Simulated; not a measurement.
Values are calculated unless marked as measured or tabulated.
Trend from O3+ to Po3+: ionisation energy by Delta-SCF between NIST ground configurations, and size. Code: a radial shooting solver on a logarithmic mesh with Libxc functionals. Model: Dirac Kohn-Sham, PBEsol, spin-unpolarised, spherical densities, finite nucleus; open shells fill j = l - 1/2 first; Fermi nuclear charge, rms radius of each element as measured or else 0.836 A^(1/3) + 0.57 fm.

species      configuration  IE (eV)  NIST (eV)       kind  outermost  <r> outermost (bohr)  r at 0.001 e/bohr^3 (bohr)
O3+           [He] 2s2 2p1   76.686     77.414       exp.      2s1/2                 0.978                        2.34
S3+           [Ne] 3s2 3p1   46.849      47.22  semi-emp.      3p1/2                  1.66                        3.10
Se3+     [Ar] 3d10 4s2 4p1   42.617     42.947       exp.      4p1/2                  1.86                        3.26
Te3+     [Kr] 4d10 5s2 5p1   37.387     37.416       exp.      5p1/2                  2.18                        3.58
Po3+              [Hg] 6p1   37.366         36     theory      6p1/2                  2.20                        3.60

Reference values: NIST Atomic Spectra Database (exp. = measured, semi-emp. = semi-empirical, theory = theoretical value adopted there). Spin polarisation and multiplet splitting are left out, so open shells lie too high by an amount that depends on their filling.

Beside tabulated values, note that spin-unpolarised runs miss the spin-polarisation part of the exchange energy of open shells.

Time and hardware: 10 timed runs behind this took 0.04 to 0.22 s of wall time each (median 0.12 s), on one thread (processor not recorded).
